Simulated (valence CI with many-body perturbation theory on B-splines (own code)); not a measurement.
The numbers below are computed, except where a source is named.
**Sensitivity of CI+MBPT for Pa¹⁸⁺**

Method: valence CI with perturbative core correlation (CI+MBPT): five valence electrons over a frozen Dirac-Fock core [Xe] 4f14, radial functions for each j: 6 s, 6 p, 5 d, 5 f, 1 g, with the one-electron correlation potential Σ1 (screened to all orders), the two-electron term Σ2, the three-electron term Σ3, Breit, model QED; selected single and double excitations, second order for the rest, scaled by the run's own slope (own B-spline code, finite nucleus).

No measured levels were compared; by estimate terms of the open shell hold to 2 to 4 % of their energy, and close levels can change places. Only levels of the ground parity were solved; by the run's estimate the other parity begins above the list, which can be wrong where configurations are misplaced.

The reference run has the lowest level (5d3/2^4 5d5/2) J=5/2 and an ionisation energy of 423.657 eV. Its largest variational space holds 10000 state functions.

Levels are named by their leading jj configuration (3d3/2^4 stands for four electrons in 3d with j = 3/2), which in mixed levels can hold well under half, so a name can repeat and another be missing. Letters in brackets count levels of one name in rising energy.

Changed runs:
A. scale of Σ1 1 → 0; scale of Σ2 1 → 0; three-electron term on → off
B. scale of Σ1 1 → 0.9; QED terms on → off
C. correlating orbitals by l 3 3 3 3 1 → 4 4 3 0 0; orbitals per symmetry with explicit Σ2 and valence Breit (the others get mean screening factors) 5 → 7
D. cutoff of virtual states (hartree) 16562 → 88.17 (bad on purpose)

Excitation energies of the reference run in cm⁻¹, and shifts in cm⁻¹:

| Level | Reference | A | B | C | D |
| --- | --- | --- | --- | --- | --- |
| (5d3/2^3 5d5/2^2) J=5/2 [a] | 51122 | -1851 | -277 | -298 | -63 |
| (5d3/2^3 5d5/2^2) J=7/2 [a] | 71739 | -215 | -277 | +545 | -59 |
| (5d3/2^3 5d5/2^2) J=3/2 [a] | 73858 | -1195 | -279 | +481 | -62 |
| (5d3/2^3 5d5/2^2) J=11/2 | 76540 | +676 | -281 | +520 | -58 |
| (5d3/2^3 5d5/2^2) J=9/2 | 82466 | +545 | -290 | +848 | -60 |
| (5d3/2^3 5d5/2^2) J=5/2 [b] | 86341 | -255 | -305 | +972 | -65 |
| (5d3/2^3 5d5/2^2) J=1/2 | 90077 | -1254 | -313 | +906 | -69 |
| (5d3/2^3 5d5/2^2) J=7/2 [b] | 95312 | +1098 | -286 | +1346 | -57 |
| (5d3/2^3 5d5/2^2) J=3/2 [b] | 118036 | -1465 | -336 | +1465 | -75 |
| (5d3/2^2 5d5/2^3) J=5/2 [a] | 123166 | -3378 | -543 | +106 | -123 |
| (5d3/2^2 5d5/2^3) J=7/2 [a] | 135230 | -2062 | -573 | +502 | -126 |
| (5d3/2^2 5d5/2^3) J=11/2 | 138669 | -943 | -574 | +431 | -124 |
| Ionisation energy (eV) | 423.657 | -3.900 | -0.219 | -0.145 | -0.182 |

Cost: 5 timed runs behind this needed 42 to 65 s of wall time each (median 62 s), on one thread of AMD EPYC 9R45 (Zen 5). The hosts were shared with other jobs.
